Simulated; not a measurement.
beryllium hydride (HBe), doublet, at a GFN2-xTB geometry (such geometries of metal compounds can be far from the true shape).

Here is a job for the program.
Input:
```yaml
crystal:
  periodic: [false, false, false]
  atoms:
    - {symbol: Be, position_ang: [-0.00000000, -0.00000000, -0.26247756]}
    - {symbol: H, position_ang: [0.00000000, 0.00000000, 1.04991026]}
basis:
  gaussian:
    orbitals: def2-SVP
hamiltonian:
  xc: hf
magnetization: {spin_polarized: true, initial_magnetization: 1}
```

Q: What <S^2> does HF/def2-SVP give?

A: 0.751

Q: What total energy does HF/def2-SVP give?

A: -15.1339 Eh

Q: What is the computed number of basis functions (HF/def2-SVP)?

A: 14
